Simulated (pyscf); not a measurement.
Concerted two-bond exchange: H₃C–CH₂–O–Mg–OH (SMILES CC[O][Mg][OH]) → HO–CH₂–CH₂–Mg–OH (SMILES OC[CH2][Mg][OH])

Gas phase, singlet surface, charge 0. Bonds broken: Mg1–O2, C4–H8. Bonds formed: Mg1–C4, O2–H8. Single points on ωB97X-D3(BJ)/def2-SVP structures (PySCF, gas phase).

Transition state (Å):

```xyz
11

Mg     0.7558     0.3691    -0.3505
O      1.1229    -0.9644     1.0867
C      0.1508    -0.4094     2.0324
C     -1.0242    -0.2945     1.0525
O      1.1664     1.5841    -1.5775
H     -0.0117    -1.1228     2.8555
H      0.5115     0.5414     2.4674
H      0.0332    -1.1505     0.5154
H     -1.8984    -0.9202     1.2744
H     -1.3943     0.7341     0.8675
H      1.7132     2.0979    -2.1654
```

One imaginary mode, 1724i cm⁻¹; descent along it reached the two sides named.

```tsv
bond	change	reactant side (Å)	saddle	product side
Mg1–O2	breaks	1.773	1.995	2.055
C4–H8	breaks	1.103	1.463	3.3
Mg1–C4	forms	3.9	2.362	2.143
O2–H8	forms	2.7	1.244	0.965
```

Electronic energies relative to the reactant's lowest minimum found (kcal/mol):

```json
[
 {"level": "ωB97X-D3(BJ)/def2-TZVP", "barrier": "61.2", "reaction energy": "+17.1", "reverse barrier": "44.1"},
 {"level": "PBE/def2-TZVP", "barrier": "54.7", "reaction energy": "+16.3", "reverse barrier": "38.4"},
 {"level": "r²SCAN/def2-TZVP", "barrier": "58.8", "reaction energy": "+18.3", "reverse barrier": "40.5"},
 {"level": "B3LYP-D3(BJ)/def2-TZVP", "barrier": "62.7", "reaction energy": "+18.5", "reverse barrier": "44.2"},
 {"level": "PBE0-D3(BJ)/def2-TZVP", "barrier": "59.2", "reaction energy": "+17.1", "reverse barrier": "42.2"},
 {"level": "M06-2X/def2-TZVP", "barrier": "62.4", "reaction energy": "+17.3", "reverse barrier": "45.1"},
 {"level": "ωB97M-D3(BJ)/def2-TZVP", "barrier": "61.6", "reaction energy": "+17.8", "reverse barrier": "43.9"},
 {"level": "HF/def2-TZVP", "barrier": "81.6", "reaction energy": "+23.8", "reverse barrier": "57.8"}
]
```

With ωB97M-D3(BJ)/def2-TZVP energies and thermal terms (ideal gas, 1 atm, RRHO with modes under 100 cm⁻¹ raised to 100, one conformer, R ln 2 for chiral ones without a mode under 150 cm⁻¹), in kcal/mol:

```tsv
T (K)	ΔH‡	ΔG‡	ΔH	ΔG
298	57.8	59.0	+17.1	+18.0
600	57.7	60.3	+17.5	+18.8
900	57.5	61.6	+17.8	+19.4
1200	57.3	62.9	+18.0	+19.8
```

What is counted as broken (Mg–O) persists as a longer contact within the product molecule, which it closes into a ring; opening that ring is a step of its own. At the saddle there is also a short H–Mg contact that neither side keeps. HO–CH₂–CH₂–Mg–OH is closed by a dative Mg–O contact. One saddle was located; it need not be the lowest between these sides.
